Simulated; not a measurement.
The same group exchange along the group F, Cl, Br.

Isolated molecules relaxed with PBE0-D4/def2-TZVP; ΔE leaves out vibrations. CBS: MP2 limit from def2 TZ/QZ plus the TZ coupled-cluster correction, frozen cores. This one scheme is used for every species. DFT in def2-TZVPP. For Br outer-core shells are correlated without core-valence functions, which leaves a few kJ/mol of doubt a bond. Scalar relativity is left out up to krypton. One conformer a species, not always the lowest.

```json
{"reaction": "`FB(S)S` + `COC(C)C` → `COB(S)S` + `CC(C)F`", "PBE0-D4 (kcal/mol)": "0.8", "B2PLYP (kcal/mol)": "0.8"}
{"reaction": "`SB(S)Cl` + `COC(C)C` → `COB(S)S` + `CC(C)Cl`", "PBE0-D4 (kcal/mol)": "-11.5", "B2PLYP (kcal/mol)": "-12.6"}
{"reaction": "`SB(S)Br` + `COC(C)C` → `COB(S)S` + `CC(C)Br`", "PBE0-D4 (kcal/mol)": "-14.6", "B2PLYP (kcal/mol)": "-16.2"}
```

Give the CCSD(T)/CBS values in the same order. (Best estimate.)

The program gave: 0.9, -12.8, -15.7 kcal/mol.

Largest T1 diagnostic: 0.013, for `FB(S)S`.

Wall-clock times of runs on species here: PBE0-D4/def2-TZVP vibrational analysis (7 runs), 47 s to 3.4 min each. They ran on 2 to 4 threads of Arm Neoverse V1 or Arm Neoverse V2 (where recorded). Some shared hosts; development build.
